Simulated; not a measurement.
Q: Coulomb parameter of the 4f shell of the ytterbium ion Yb2+ in the model configuration [Xe] 4f13 6p1, as a second difference U = [E(n + 0.5) + E(n - 0.5) - 2 E(n)] / (0.5)^2 with all orbitals relaxed. "Bare": the charge of the atom changes with n. "Screened": the 6p shell takes up the change at fixed total charge, which measures U(4f,4f) + U(6p,6p) - 2 U(4f,6p). Method: scalar-relativistic Kohn-Sham, SCAN, spin-unpolarised, spherical densities, finite nucleus; meta-GGA in the generalised Kohn-Sham scheme; Fermi nuclear charge, rms radius 5.3108 fm; computed with a radial shooting solver on a logarithmic mesh with Libxc functionals. Estimate both.

A: U(bare) = 18.697 eV, U(screened by 6p) = 9.110 eV, against the Slater integral F0(4f,4f) = 34.743 eV with frozen orbitals.

Cost: 5 timed runs behind this took 0.12 to 0.13 s of wall time each (median 0.13 s), on one thread (processor not recorded).
